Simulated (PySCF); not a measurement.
Geometry:
```json
{"atom": "Sn1", "x (Å)": "0.082", "y (Å)": "-0.044", "z (Å)": "0.030"}
{"atom": "C2", "x (Å)": "-0.365", "y (Å)": "0.144", "z (Å)": "2.132"}
{"atom": "C3", "x (Å)": "-0.237", "y (Å)": "1.580", "z (Å)": "2.624"}
{"atom": "H4", "x (Å)": "0.296", "y (Å)": "-0.539", "z (Å)": "2.689"}
{"atom": "H5", "x (Å)": "-1.391", "y (Å)": "-0.238", "z (Å)": "2.251"}
{"atom": "H6", "x (Å)": "-0.510", "y (Å)": "1.665", "z (Å)": "3.689"}
{"atom": "H7", "x (Å)": "0.792", "y (Å)": "1.960", "z (Å)": "2.523"}
{"atom": "H8", "x (Å)": "-0.889", "y (Å)": "2.263", "z (Å)": "2.060"}
{"atom": "C9", "x (Å)": "2.059", "y (Å)": "0.122", "z (Å)": "-0.787"}
{"atom": "C10", "x (Å)": "2.015", "y (Å)": "0.060", "z (Å)": "-2.308"}
{"atom": "H11", "x (Å)": "2.682", "y (Å)": "-0.678", "z (Å)": "-0.356"}
{"atom": "H12", "x (Å)": "2.470", "y (Å)": "1.079", "z (Å)": "-0.430"}
{"atom": "H13", "x (Å)": "3.022", "y (Å)": "0.161", "z (Å)": "-2.744"}
{"atom": "H14", "x (Å)": "1.593", "y (Å)": "-0.894", "z (Å)": "-2.662"}
{"atom": "H15", "x (Å)": "1.386", "y (Å)": "0.863", "z (Å)": "-2.720"}
{"atom": "O16", "x (Å)": "-0.927", "y (Å)": "1.373", "z (Å)": "-0.933"}
{"atom": "C17", "x (Å)": "-2.320", "y (Å)": "1.438", "z (Å)": "-0.860"}
{"atom": "H18", "x (Å)": "-2.814", "y (Å)": "0.534", "z (Å)": "-1.264"}
{"atom": "H19", "x (Å)": "-2.670", "y (Å)": "2.301", "z (Å)": "-1.452"}
{"atom": "H20", "x (Å)": "-2.696", "y (Å)": "1.582", "z (Å)": "0.175"}
{"atom": "O21", "x (Å)": "-0.786", "y (Å)": "-1.709", "z (Å)": "-0.664"}
{"atom": "C22", "x (Å)": "-0.320", "y (Å)": "-2.974", "z (Å)": "-0.323"}
{"atom": "H23", "x (Å)": "0.737", "y (Å)": "-3.150", "z (Å)": "-0.616"}
{"atom": "H24", "x (Å)": "-0.923", "y (Å)": "-3.738", "z (Å)": "-0.846"}
{"atom": "H25", "x (Å)": "-0.396", "y (Å)": "-3.196", "z (Å)": "0.762"}
```

Geometry: PBE0-D3(BJ)/def2-SVP; GIAO absolute shieldings from PySCF 2.14, gas phase, scalar relativity only through the core potential, averaged over equivalent atoms.

At PBE0/pcSseg-1 (def2-TZVP on Sn) (266 basis functions, 2.7 min wall time on 1 thread of an AMD EPYC, shared host):
| atoms | σ (ppm) |
| --- | --- |
| C17/C22 | 129.4 |
| C3/C10 | 174.4 |
| C2/C9 | 175.3 |
| H18/H19/H20/H23/H24/H25 | 27.52 |
| H6/H7/H8/H13/H14/H15 | 29.99 |
| H4/H5/H11/H12 | 30.22 |
| O16/O21 | 323.6 |

Q: What do these become at B3LYP/pcSseg-1 (def2-TZVP on Sn)?

A: 
```tsv
atoms	σ at B3LYP/pcSseg-1 (def2-TZVP on Sn)	change
C17/C22	123.2	-6.2
C3/C10	168.4	-6.0
C2/C9	168.3	-7.0
H18/H19/H20/H23/H24/H25	27.57	+0.05
H6/H7/H8/H13/H14/H15	30.08	+0.09
H4/H5/H11/H12	30.29	+0.07
O16/O21	314.4	-9.2
```

The largest change is at O16/O21 (oxygen bonded to C, Sn). Cost: 266 basis functions, 110 s wall time on 1 thread of an AMD EPYC, shared host. The order of the carbon signals changes between the two levels.

Sn is described by an effective core potential, so it has no shielding of its own here; spin–orbit effects on the atoms bonded to it, which can be large, are absent, and the values of these neighbours are rough.
